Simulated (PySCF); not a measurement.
HBeFS (SMILES [F][Be][SH]), singlet, at a GFN2-xTB geometry (such geometries of metal compounds can be far from the true shape).

Here is a job for PySCF.
```python
from pyscf import gto, scf, dft, tdscf

mol = gto.M(
    atom='''
Be   -0.19378566    0.26092117   -0.59978916
F    -0.62158271    0.96319449   -1.70069751
S     0.35490341   -0.49897120    1.06114908
H     0.69093246   -1.72889590    0.72704890
''',
    basis='cc-pvdz',
    verbose=4,
)

mf = dft.RKS(mol)
mf.xc = 'b3lyp'
mf.kernel()
td = mf.TDA()
td.nstates = 5
td.kernel()
td.analyze()
```

**Question.** What does this run give for the dipole moment, HOMO-LUMO gap, excitation energies found, nuclear repulsion energy, total energy?

**Answer.** 
```yaml
dipole_moment: 1.34 D
HOMO-LUMO gap: 7.00 eV
excitation_energies_found: 5.74, 5.99, 7.09, 7.47, 7.70 eV
nuclear_repulsion_energy: 63.3855 Eh
total_energy: -513.5327 Eh
```
